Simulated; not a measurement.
Trial structure: C2H4Si, drawn as [C]=C[SiH3].

```xyz
7

C      1.0790    -0.0689    -0.1430
Si    -0.7485     0.0028     0.0756
C      1.8415     0.9235     0.3039
H      1.5326    -0.9212    -0.6366
H     -1.3575    -1.2054    -0.5002
H     -1.0688     0.0774     1.5088
H     -1.2783     1.1919    -0.6085
```
Charge 0, spin multiplicity 1.

### Question
Describe the outcome of relaxing it with PBE/def2-TZVP, restricted as run.

### Answer
After 19 energy evaluations the energy has fallen by 47.4 kcal/mol and it rearranges, SMILES C#C[SiH3]. Against the intended bonding: No longer counted as bonds: C1–Si2 (1.84 → 3.05 Å). Newly counted as bonds: Si2–C3 (2.76 → 1.83 Å). The end point (C3v): minimum.

Final geometry:
Bond lengths (Å): C1–C3 1.217, C1–H4 1.073, Si2–C3 1.828, Si2–H5 1.493, Si2–H6 1.493, Si2–H7 1.493; angles (°): C3–C1–H4 180.0, C3–Si2–H5 109.4, C3–Si2–H6 109.4, C3–Si2–H7 109.4, H5–Si2–H6 109.5, H5–Si2–H7 109.5, H6–Si2–H7 109.5, C1–C3–Si2 180.0.

Bonds are judged by distance (1.2 times the sum of covalent radii, 1.32 for bridging hydrogen, 1.5 where pieces are held stiffly; atoms across a flat four-ring of two O, N, S or halogen bridges, and doubly bridged s-block atoms, are not joined).
